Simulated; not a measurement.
The numbers below are computed, except where a source is named.
Kinetic energies: the exact non-interacting value of the Kohn-Sham orbitals and orbital-free approximations, as 100 (|E| - |E exact|)/|E exact|, negative where the magnitude is too small. Species: Cr+ [Ar] 3d5; N [He] 2s2 2p3. Level of theory: non-relativistic Kohn-Sham, exchange-only LDA, spin-polarised, spherical densities, point nucleus (a radial shooting solver on a logarithmic mesh with Libxc functionals). Every spin shell is full or empty, so the densities are truly spherical. Functionals are evaluated on that one density, not self-consistently.

[
 {"functional": "exact (hartree)", "Cr+": "1040.02", "N": "53.7093"},
 {"functional": "Thomas-Fermi", "Cr+": "-6.72", "N": "-9.21"},
 {"functional": "von Weizsacker", "Cr+": "-46.65", "N": "-19.14"},
 {"functional": "TF + vW", "Cr+": "+46.63", "N": "+71.65"},
 {"functional": "TF + vW/9", "Cr+": "-0.79", "N": "-0.22"},
 {"functional": "TF + vW/5", "Cr+": "+3.95", "N": "+6.96"},
 {"functional": "LC94", "Cr+": "-0.05", "N": "+0.07"},
 {"functional": "APBEK", "Cr+": "+0.06", "N": "+0.15"},
 {"functional": "revAPBEK", "Cr+": "+0.34", "N": "+0.79"},
 {"functional": "Perdew 92", "Cr+": "-0.78", "N": "-0.21"},
 {"functional": "Thakkar", "Cr+": "-0.40", "N": "+0.16"},
 {"functional": "Pearson", "Cr+": "-1.38", "N": "-3.21"},
 {"functional": "LKT", "Cr+": "+25.78", "N": "+44.77"},
 {"functional": "PG1", "Cr+": "+20.57", "N": "+37.84"},
 {"functional": "DePristo-Kress", "Cr+": "-0.11", "N": "-0.77"},
 {"functional": "Ernzerhof", "Cr+": "-0.33", "N": "+1.21"}
]

Timing: of two timed runs behind this, the shorter took 0.21 s of wall time and the longer 0.36 s, on one thread (processor not recorded).
